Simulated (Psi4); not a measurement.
Input for Psi4:
```
memory 2 GB

molecule mol {
1 1
C    -0.000000   -0.000000   -0.593373
N     0.000000    0.000000    0.508605
}

set {
  basis 6-31g**
  reference rks
}

energy('pbe')
print_variables()
```

Q: Predict the number of basis functions from PBE/6-31G** (Psi4).

A: 30

Q: Give the total energy at the level PBE/6-31G**.

A: -92.0535 Eh

Q: Predict the nuclear repulsion energy from PBE/6-31G**.

A: 20.1687 Eh
